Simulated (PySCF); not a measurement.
C6H11, charge +1, singlet, at a GFN2-xTB geometry (a state made from the parent by changing its charge); HF/3-21G run with PySCF.

A correct input:

Input for PySCF:
```python
from pyscf import gto, scf

mol = gto.M(
    atom='''
C     0.17109133   -1.34179267    0.45207404
C     1.35365749   -0.56831430    0.22308935
C     1.16085188    0.80755841   -0.40211485
C    -0.18533439    1.40105423   -0.00005064
C    -1.31921461    0.47948875   -0.43724979
C    -1.16504282   -0.90149454    0.18740709
H     0.29555562   -2.32925430    0.88686916
H     1.86750313   -0.50014755    1.19979540
H     2.08202419   -1.17845551   -0.33560283
H     1.97333324    1.46693591   -0.09877929
H     1.20639929    0.72366863   -1.48945291
H    -0.30824180    2.37948195   -0.46038736
H    -0.21840124    1.53506162    1.08275270
H    -2.28329493    0.90385803   -0.15908266
H    -1.31109673    0.39064769   -1.52511811
H    -1.69390528   -1.67794531   -0.38909618
H    -1.70592877   -0.97285044    1.14917083
''',
    basis='3-21g',
    charge=1,
    verbose=4,
)

mf = scf.RHF(mol)
mf.kernel()
```

It converges to -232.03531 Eh.

Edit:
```diff
     basis='3-21g',
-    charge=1,
 )
```

Task: What happens when this is run?

Result: The charge was left out. The program stops before any SCF cycle: `RuntimeError: Electron number 47 and spin 0 are not consistent`.

Edit:
```diff
 mf = scf.RHF(mol)
-mf.kernel()
+mf.kernel
+print('E =', mf.e_tot)
```

Task: What happens when this is run?

Result: mf.kernel was named but not called. No SCF is run; the script ends without an error and prints an energy of 0.

Edit:
```diff
-H     0.29555562   -2.32925430    0.88686916
+Hh     0.29555562   -2.32925430    0.88686916
```

Task: What does the program do after this edit?

Result: The element symbol of atom 7 was typed as Hh. The program stops before any SCF cycle: `RuntimeError: Unsupported atom symbol HH`.

Edit:
```diff
     charge=1,
+    unit='Bohr',
 )
```

Task: Predict the outcome of the edited job.

Result: unit='Bohr' was typed over coordinates in ångström. The run ends without an error, but with the wrong result: -216.92614 Eh against -232.03531 Eh for the correct input (15.11 Eh). Signs: nuclear repulsion 467.75 Eh in place of 247.52 Eh.

Edit:
```diff
-H     0.29555562   -2.32925430    0.88686916
+H     0.29555562   -2.32925430
```

Task: Predict the outcome of the edited job.

Result: The z coordinate of atom 7 was lost. The program stops before any SCF cycle: `ValueError: Coordinates error in H     0.29555562   -2.32925430`.
